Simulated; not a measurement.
Values are calculated unless marked as measured or tabulated.
Charge is removed step by step from the 7s1/2 level of Sg, starting from [Rn] 5f14 6d4 7s2. Level of theory: Dirac Kohn-Sham, PBE, spin-unpolarised, spherical densities, finite nucleus; open shells are shared between the two j in proportion to 2j + 1; Fermi nuclear charge, rms radius 5.97 fm (estimated from 0.836 A^(1/3) + 0.57 fm) (a radial shooting solver on a logarithmic mesh with Libxc functionals).

removed (e) = 0: E - E(0) (eV) 0.000; eigenvalue (eV) -6.870; E minus straight line (eV) 0.000
removed (e) = 0.25: E - E(0) (eV) 1.916; eigenvalue (eV) -8.468; E minus straight line (eV) -0.622
removed (e) = 0.5: E - E(0) (eV) 4.239; eigenvalue (eV) -10.122; E minus straight line (eV) -0.838
removed (e) = 0.75: E - E(0) (eV) 6.981; eigenvalue (eV) -11.823; E minus straight line (eV) -0.635
removed (e) = 1: E - E(0) (eV) 10.154; eigenvalue (eV) -13.569; E minus straight line (eV) 0.000

Removing the whole electron costs 10.154 eV by Delta-SCF, against 6.870 eV from minus the eigenvalue at the starting occupation. Slater's transition state (half an electron removed) gives 10.122 eV. Integrating minus the eigenvalue over the occupation (Janak's theorem) gives 10.154 eV. The mean slope of the eigenvalue, de/dn, is 6.70 eV per electron.

Cost: 5 timed runs behind this took 0.28 s of wall time each, on one thread (processor not recorded).
